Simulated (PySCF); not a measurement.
# Spectroscopy problems

Rapidly exchanging positions averaged, one computed conformer, no solvent, non-relativistic. PBE0-D3(BJ)/def2-SVP geometry; B3LYP/pcJ-1 coupling constants (spin–dipole term left out of most H,H and C,H couplings); GIAO PBE0/pcSseg-1 shieldings; PySCF 2.14.0 with density-fitted response routines.

Referencing at the same level of theory: ¹H (σref 31.27), ¹³C (σref 184.41) against TMS. Multiplet labels drop J under 1 Hz and among equivalent protons, and merge close values. Unscaled 3J(H,H) run several per cent high. Splittings of carbon signals by F and P are missing where no couplings were computed. Where no couplings were computed, multiplicities follow the n + 1 count of equivalent neighbours, and m marks all less simple cases (inequivalent or close neighbours, rings, F or P nearby). Couplings to H on boron are left out. Carbons bonded to boron are broad in practice. Shifts are as computed. Against solution values, carbons near 30 ppm lie about +2 ppm off and those near 130 ppm about +5 ppm. Of 1309 compounds with measured shifts, 239 miss one by over three times the rms of a fit or turn the order of signals round; such compounds aren't used in these exercises.

Problem. C4H14Si3. ¹H NMR (600 MHz, computed): δ 3.72 (m, 1H), 3.51 (d, 6H), 2.23 (m, 1H), 2.00 (m, 2H), 1.96 (m, 2H), 1.94 (m, 1H), 1.78 (m, 1H). ¹³C{¹H} NMR (computed): δ 30.5 (CH2), 25.8 (CH2), 20.5 (CH). Give a structure.

Solution. `[SiH3][SiH]([SiH3])C1CCC1`. The formula gives 1 degree of unsaturation (1 ring in the answer). 3 carbon signals for 4 carbons: some carbons are equivalent by symmetry or fast rotation. Carbon types of the structure: 1 × CH, 3 × CH2, leaving 7 H on heteroatoms. δC 30.5, 25.8: sp3 CH2 in a ring; saturated and bonded to C and H only. δH 3.72: hydrogen on a silicon bonded to C, 2 Si. δH 3.51: hydrogen on a silicon bonded to Si. δH 1.78: hydrogen on an sp3 CH bonded to Si.

This is the structure that produced the data.

Problem. C7H13FO. ¹H NMR (400 MHz, computed): δ 2.28 (m, 2H), 1.48 (t, 2H), 0.87 (s, 9H). ¹³C{¹H} NMR (computed): δ 172.9 (C), 36.8 (CH2), 30.4 (C), 30.1 (CH3), 28.9 (CH2). Identify the compound.

Solution. `CC(C)(C)CCC(=O)F`. Rings plus π bonds: 1 (no ring in the answer). 5 carbon signals for 7 carbons: some carbons are equivalent by symmetry or fast rotation. Carbon types of the structure: 2 × C, 2 × CH2, 3 × CH3, which accounts for all hydrogens. δC 172.9: carbonyl carbon. δC 30.1: methyl carbon; aliphatic region, no heteroatom directly attached. δH 2.28: hydrogen on an sp3 CH2 α to a carbonyl; α to C=O. δH 0.87: hydrogen on a methyl carbon; far from electronegative atoms and π systems.

This is the structure that produced the data.

Problem. C3H10BNO2Si2. ¹H NMR (300 MHz, computed): δ 7.93 (d, 2H), 5.62 (t, 1H), 4.57 (s, 6H), 4.14 (br, 1H). ¹³C{¹H} NMR (computed): δ 182.1 (CH), 106.4 (CH). What is it?

Solution. SMILES N([SiH3])([SiH3])[B@H-]1OC=CC=[O+]1. 2 carbon signals for 3 carbons: some carbons are equivalent by symmetry or fast rotation. Carbon types of the structure: 3 × CH, leaving 7 H on heteroatoms. δC 182.1: alkene carbon bearing oxygen; an sp2 carbon further deshielded by the attached heteroatom. δC 106.4: β carbon of an enol-ether or enamine type C=C; the O or N lone pair pushes π density onto this β carbon and shields it. δH 7.93: hydrogen on an alkene carbon bearing oxygen; a vinylic proton, deshielded by the sp2 carbon and the C=C anisotropy. δH 5.62: hydrogen on a β carbon of an enol-ether or enamine type C=C; olefinic region.

The shifts were computed for this structure.

Problem. C4H6. ¹H NMR (600 MHz, computed): δ 1.41 (t, J = 2.9 Hz, 2H), 1.24 (t, J = 2.9 Hz, 2H), 0.40 (s, 2H). ¹³C{¹H} NMR (computed): δ 30.4, -2.4. Give a structure.

Solution. SMILES [C@H]12C[C@H]1C2. Rings plus π bonds: 2 (2 rings in the answer). 2 carbon signals for 4 carbons: some carbons are equivalent by symmetry or fast rotation. Carbon types of the structure: 2 × CH, 2 × CH2, which accounts for all hydrogens. δC 30.4, -2.4: three-membered-ring carbon. δH 1.41, 1.24, 0.40: hydrogen on a three-membered-ring carbon; cyclopropane-type protons are shielded by the ring.

Wall times: B3LYP/pcJ-1 indirect spin-spin coupling (10 atoms), 6.2 s; PBE0/pcSseg-1 NMR shielding (4 runs, 10 to 22 atoms), 3.6 s to 2 min each. They ran on one thread of various Arm Neoverse and Intel Xeon processors (where recorded). Each time covers all that its run computed. Some hosts were shared, so the times are rough.
